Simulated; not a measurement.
A set of 12 reactions (ligand exchange), with CCSD(T)/CBS values in kJ/mol:

```json
{"reaction": "`[SiH3]CS[SiH3]` + `OB(O)O[SiH3]` → `OB(O[SiH3])O[SiH3]` + `[SiH3]CS`", "ΔE": "-36.0"}
{"reaction": "`[SiH3]NC[SiH2]Cl` + `CN[SiH2]Cl` → `CN([SiH2]Cl)[SiH2]Cl` + `CN[SiH3]`", "ΔE": "-73.0"}
{"reaction": "`C[SiH2][SiH2]C` + `BS` → `BS[SiH2]C` + `C[SiH3]`", "ΔE": "-58.3"}
{"reaction": "`C[SiH2][SiH2]C` + `C[SiH](S)Cl` → `C[SiH2]S[SiH](C)Cl` + `C[SiH3]`", "ΔE": "-76.2"}
{"reaction": "`CNB[SiH2]O` + CH₃SH → `CSB[SiH2]O` + CH₃NH₂", "ΔE": "40.2"}
{"reaction": "`FC(F)(F)S[SiH3]` + `C[SiH](F)S` → `C[SiH](F)S[SiH3]` + `FC(F)(F)S`", "ΔE": "-6.5"}
{"reaction": "`C[SiH2][SiH2]C` + `[AsH3]` → `C[SiH2][SiH2][AsH2]` + CH₄", "ΔE": "-46.5"}
{"reaction": "`FC(F)(F)S[SiH3]` + `OBN[SiH3]` → `OBN([SiH3])[SiH3]` + `FC(F)(F)S`", "ΔE": "5.6"}
{"reaction": "`C[SiH2][SiH2]C` + H₂Te → `C[SiH2][TeH]` + `C[SiH3]`", "ΔE": "-69.2"}
{"reaction": "`C[Si](C)(C)[O][Ti]([F])([F])[F]` + H₂Se → `[F][Ti]([F])([F])[SeH]` + `C[Si](C)(C)O`", "ΔE": "72.2"}
{"reaction": "`FC[SiH](F)[SiH3]` + HCl → `F[SiH]([SiH3])Cl` + `CF`", "ΔE": "-124.4"}
{"reaction": "`O[SiH](F)S[SiH2]F` + CH₃OH → `CO[SiH](F)S[SiH2]F` + H₂O", "ΔE": "-0.8"}
```

Program: an electronic-structure code. Geometries: PBE0-D4/def2-TZVP. ΔE: electronic, gas phase. CBS: MP2 limit from def2 TZ/QZ plus the TZ coupled-cluster correction, frozen cores. This one scheme is used for every species. Functionals use def2-TZVPP. B3LYP here is the variant with VWN-RPA as its local correlation; programs differ in this. def2 core potentials past Kr. For As, Se, Te, Ti outer-core shells are correlated without core-valence functions, which leaves a few kJ/mol of doubt a bond. Scalar relativity is left out up to krypton. Each species was taken in one conformer, which may not be the lowest.

**Question.** Give the mean, mean absolute and largest difference (level minus CCSD(T)/CBS, kJ/mol) for: PBE-D4, PBE0-D4, B3LYP-D4, ωB97X-V, PBE, PBE0, B3LYP, MP2/def2-TZVPP, SCS-MP2/def2-TZVPP, HF/def2-QZVPP, MP2/def2-QZVPP, HF/CBS(def2), MP2/CBS(def2), CCSD/CBS(def2). (Best estimate.)

**Answer.** The calculation gave: 
```csv
level,mean,mean absolute,largest
PBE-D4,5.6,8.6,15.2
PBE0-D4,3.6,5.6,10.7
B3LYP-D4,2.0,2.3,6.1
ωB97X-V,3.3,3.4,6.7
PBE,7.0,9.7,18.1
PBE0,4.8,6.5,13.1
B3LYP,4.5,5.6,11.6
MP2/def2-TZVPP,-2.9,3.1,-7.9
SCS-MP2/def2-TZVPP,-1.5,3.7,-6.3
HF/def2-QZVPP,-0.3,8.2,-22.6
MP2/def2-QZVPP,-4.1,4.3,-10.1
HF/CBS(def2),-0.4,8.3,-22.8
MP2/CBS(def2),-4.7,5.3,-12.7
CCSD/CBS(def2),0.6,1.5,5.5
```

The largest T1 diagnostic in the set is 0.023, for `[F][Ti]([F])([F])[SeH]` (customary mark 0.02).

CCSD(T)/CBS is a level of theory with its own doubt, and the functionals carry their triple-zeta basis error, so these figures describe this set and don't rank the functionals.

Wall times of runs on species here (2 to 18 atoms): PBE-D4/def2-TZVPP single point (41 runs), 0.25 to 8 s each on 2 to 4 threads, plus one NVIDIA H100 GPU for 4 of the runs; wB97X-V/def2-TZVPP single point (41 runs), 0.5 to 19 s each on 2 to 4 threads, plus one NVIDIA H100 GPU for 4 of the runs; MP2/def2-QZVPP single point (30 runs), 4.5 to 45 s each on 2 to 4 threads, plus one NVIDIA H100 GPU for 5 of the runs; PBE0-D4/def2-TZVP vibrational analysis (33 runs), 0.8 s to 4.8 min each on 2 to 4 threads, plus one NVIDIA H100 GPU for one of the runs. They ran on various AMD EPYC, Arm Neoverse and Intel Xeon processors (where recorded). Some hosts and some GPUs were shared with other jobs. The program was a development build.
